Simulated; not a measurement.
Reaction (ligand exchange at a Ga–C bond): `[CH3][Ga]([SiH3])[Cl]` + H–F → `[F][Ga]([SiH3])[Cl]` + CH₄

Isolated molecules relaxed with PBE0-D4/def2-TZVP; ΔE leaves out vibrations. CBS: MP2 limit from def2 TZ/QZ plus the TZ coupled-cluster correction, frozen cores. This one scheme is used for every species. Functionals use def2-TZVPP. B3LYP here is the variant with VWN-RPA as its local correlation; programs differ in this. For Ga outer-core shells are correlated without core-valence functions, which leaves a few kJ/mol of doubt a bond. Scalar relativity is left out up to krypton.

**Question.** Is it downhill or uphill in electronic energy at CCSD(T)/CBS, and by how much? (An estimate is asked.)

**Answer.** The program gave: Downhill: ΔE = -1.02 eV.

**Question.** What do these levels give: B3LYP-D4, BHLYP-D4, PBE, revPBE, HF/def2-SVP, MP2/def2-QZVPP? (Estimate.)

**Answer.** The calculation gave: B3LYP-D4 -1.16, BHLYP-D4 -1.18, PBE -1.12, revPBE -1.14, HF/def2-SVP -1.41, MP2/def2-QZVPP -1.03 eV.

Largest T1 diagnostic among the species: 0.013.

From PBE to PBE0 (25 % exact exchange), in def2-TZVPP and without D4, ΔE moves by +0.03 eV. In def2-TZVPP, CCSD(T) changes the Hartree–Fock value by +0.25 eV (the triples alone add +0.02 eV) and MP2 changes it by +0.27 eV.

Wall times of runs on species here (2 to 10 atoms): PBE0-D4/def2-TZVPP single point (4 runs), 0.15 to 2.9 s each; PBE0-D4/def2-TZVP vibrational analysis (4 runs), 1.2 s to 1.7 min each. They ran on 2 to 4 threads of Intel Xeon Platinum 8581C (where recorded). Some hosts were shared with other jobs. The program was a development build.
